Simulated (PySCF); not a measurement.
## Two-component Hartree-Fock for Am(94+) (americium, charge +94)

Start: 1s1; 1s1/2 filled at m_j = +1/2. Calculated with PySCF 2.14 in an even-tempered Gaussian basis (14 s from 410 bohr⁻², ratio 2.4; 12 p from 530 bohr⁻², ratio 2.4; 3 d from 1600 bohr⁻², ratio 2.6; 3 f from 2400 bohr⁻², ratio 2.6): generalised Hartree-Fock with the X2C-1e Hamiltonian and a Gaussian nucleus; one run each with spin-orbit coupling (SO) switched off, then screened by Boettger's factors.

| spinor shell | electrons | ε, spin-free (eV) | ε, screened SO (eV) | weight of nominal j (screened SO) | rms radius, screened SO (bohr) |
| --- | --- | --- | --- | --- | --- |
| 1s1/2 | 1 | -142460.5 | -142460.5 | 1.000 | 0.0143 |

```csv
quantity,spin-free,screened SO
E (hartree),-5235.32709,-5235.32709
M_J,1/2,1/2
⟨J²⟩,0.750,0.750
⟨L²⟩,0.000,0.000
⟨S²⟩,0.750,0.750
```

Breit and QED terms are absent; they matter most for the inner s and p1/2 levels.

Densities and radii are taken from the X2C orbitals without a picture-change correction, which distorts them close to the nucleus.

Without spin-orbit coupling the j labels of p, d and f shells carry no meaning; the spin-free column gives the mean over the occupied spinors of each nl shell.
